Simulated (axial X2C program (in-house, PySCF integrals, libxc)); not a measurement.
Low determinants of AtN⁺ at the PBE0 level, without spin–orbit coupling

All values were computed with an in-house all-electron X2C program for linear molecules (integrals from PySCF). Spin-free means the one-electron spin-free X2C Hamiltonian. Basis: At dyall-cv3z [12s14p10d5f1g], N dyall-av3z [7s7p3d2f] (cores contracted in-house); Gaussian nuclei, density fitting, unrestricted open shells. Masses: At 209.987 u, N 14.003 u.

Search at 2.057 Å (vertical energies from the lowest determinant):

```json
{"ΔE (eV)": "0.00", "state": "M_S = 1/2, Λ = 1", "electrons beyond evenly filled partner blocks": "π+α", "electrons in σ, π, δ, φ": "34 37 16 4"}
{"ΔE (eV)": "0.92", "state": "M_S = 3/2, Λ = 1", "electrons beyond evenly filled partner blocks": "2 × π+α, π+β, 2 × π-α", "electrons in σ, π, δ, φ": "34 37 16 4"}
{"ΔE (eV)": "1.75", "state": "M_S = 3/2, Λ = 0", "electrons beyond evenly filled partner blocks": "σα, π+α, π-α", "electrons in σ, π, δ, φ": "33 38 16 4"}
{"ΔE (eV)": "2.63", "state": "M_S = 1/2, Λ = 1", "electrons beyond evenly filled partner blocks": "π+α, 2 × π+β, 2 × π-α", "electrons in σ, π, δ, φ": "34 37 16 4"}
{"ΔE (eV)": "2.63", "state": "M_S = 1/2, Λ = 3", "electrons beyond evenly filled partner blocks": "2 × π+α, 2 × π+β, π-α", "electrons in σ, π, δ, φ": "34 37 16 4"}
{"ΔE (eV)": "2.64", "state": "M_S = 1/2, Λ = 0", "electrons beyond evenly filled partner blocks": "σβ, π+α, π-α", "electrons in σ, π, δ, φ": "33 38 16 4"}
{"ΔE (eV)": "3.34", "state": "M_S = 1/2, Λ = 0", "electrons beyond evenly filled partner blocks": "σα, π+β, π-α", "electrons in σ, π, δ, φ": "33 38 16 4"}
```

Lowest determinant, M_S = 1/2, Λ = 1 (beyond evenly filled blocks: π+α): Re = 1.981 Å, ωe = 591.3 cm⁻¹.

The determinant in row 2 of the search, M_S = 3/2, Λ = 1 (beyond evenly filled blocks: 2 × π+α, π+β, 2 × π-α), was followed along the bond at PBE0; measured from the minimum of the lowest determinant it gives:

Te = 0.845 eV (6819 cm⁻¹), Re = 2.182 Å, ωe = 499.7 cm⁻¹.

(1) Compare the bond of the determinant in row 2 with that of the lowest one.

The search compares states at one distance, so a state with another bond length can lie lower; it is not exhaustive and yields mostly the lowest determinant of each block pattern, so other components and higher states of one pattern are missing. These are energies of single determinants, not of spin-adapted states; PBE0 term energies can be off by some tenths of an eV, and the functional has no current term. Spin–orbit coupling is large for these atoms, so the spin-free order is a model. Row 1 is spin-contaminated (⟨S²⟩ = 1.12 against 0.75), so its values are not those of a pure state.

## Answers

(1) At PBE0 its Re is 0.201 Å longer and its force constant, which goes as ωe², is 0.71 times that of the lowest determinant. T0 ≈ Te + Δωe/2 = 6819 + (-46) = 6773 cm⁻¹.

Timing: 3 timed runs behind this (inputs of 2 atoms) needed 8 to 42 s of wall time each, on one thread of AMD EPYC 9R45 (Zen 5). The hosts were shared with other jobs.
